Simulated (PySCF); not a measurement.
Several molecules and their computed UV-vis stick spectra, shuffled. Level of theory: TDDFT CAM-B3LYP/def2-SVPD, vertical, gas phase, core orbitals frozen in the response in PySCF. Geometries: GFN2-xTB; one conformer of each isolated species. Triplets are in the Tamm–Dancoff approximation. Ions are computed without counter-ions or solvent.

A. `Cc1c[n+](C)nn1C`
B. `C1[PH](=O)C1`
C. `CO[Si]1(O)SCCS1`
D. `C#CC#C[C@@H](C#N)N=C`
E. `C(C1CSC1)[SiH2]C`

Lowest singlet levels (six at most, fewer where fewer were computed) with oscillator strengths:

1. 192 nm (f 0.007); 179 nm (f 0.000); 173 nm (f 0.047); 171 nm (f 0.016); 167 nm (f 0.081); 163 nm (f 0.001); T1 6.00 eV
2. 267 nm (f 0.000); 210 nm (f 0.026); 200 nm (f 0.007); 190 nm (f 0.047); 176 nm (f 0.028); 174 nm (f 0.004); T1 4.19 eV
3. 264 nm (f 0.000); 252 nm (f 0.004); 250 nm (f 0.000); 244 nm (f 0.001); 183 nm (f 0.013); 182 nm (f 0.069); T1 3.85 eV
4. 232 nm (f 0.001); 218 nm (f 0.001); 200 nm (f 0.005); 189 nm (f 0.088); 183 nm (f 0.007); 179 nm (f 0.012); T1 4.96 eV
5. 195 nm (f 0.116); 178 nm (f 0.007); 173 nm (f 0.046); 154 nm (f 0.648); 150 nm (f 0.006); 144 nm (f 0.159); T1 4.39 eV

Problem. Which spectrum belongs to which structure?

Solution. 1 = B, 2 = E, 3 = D, 4 = C, 5 = A.
- A: S1 at 6.35 eV, HOMO→LUMO (94%); Löwdin shares by element: HOMO carbon 48% or more, nitrogen 30% or more (atoms not listed hold the other 22%); LUMO nitrogen 75%, carbon 7% or more (atoms not listed hold the other 18%); HOMO -14.00 and LUMO -4.56 eV.
- B: S1 at 6.45 eV, HOMO→LUMO+3 (81%), HOMO→LUMO+1 (13%); Löwdin shares by element: HOMO oxygen 41%, carbon 33%, phosphorus 19%; LUMO carbon 36%, hydrogen 30% or more (atoms not listed hold the other 34%); HOMO -8.76 and LUMO 1.35 eV; point group Cs, 1 of its 6 listed states under f = 0.0005.
- C: S1 at 5.33 eV, HOMO→LUMO (68%), HOMO→LUMO+1 (12%); Löwdin shares by element: HOMO sulfur 73%, carbon 13% or more; LUMO sulfur 47%, silicon 13%, oxygen 8% or more (atoms not listed hold the other 32%); HOMO -8.15 and LUMO 0.60 eV.
- D: S1 at 4.69 eV, HOMO→LUMO (57%), HOMO-1→LUMO+1 (11%), HOMO→LUMO+2 (11%); Löwdin shares by element: HOMO (one of a set within 0.03 eV) carbon 90% or more; LUMO carbon 41% or more, nitrogen 14% or more (atoms not listed hold the other 45%); HOMO -9.09 and LUMO -0.40 eV.
- E: S1 at 4.65 eV, HOMO→LUMO (84%); Löwdin shares by element: HOMO sulfur 71%, carbon 19% or more; LUMO sulfur 61%, carbon 16% or more (atoms not listed hold the other 24%); HOMO -7.59 and LUMO 0.98 eV.
A and B have S1 within 0.10 eV of each other; their strongest listed levels stand at 8.03 eV (f 0.648) and 7.42 eV (f 0.081).
D and E have S1 within 0.05 eV of each other; their strongest listed levels stand at 6.81 eV (f 0.069) and 6.53 eV (f 0.047).

Time and hardware: 5 timed runs behind this (TDDFT CAM-B3LYP/def2-SVPD; inputs of 9 to 19 atoms) took 25 s to 2 min of wall time each (median 56 s), on one thread of various Arm Neoverse processors (where recorded). Some hosts were shared, so the times are rough.
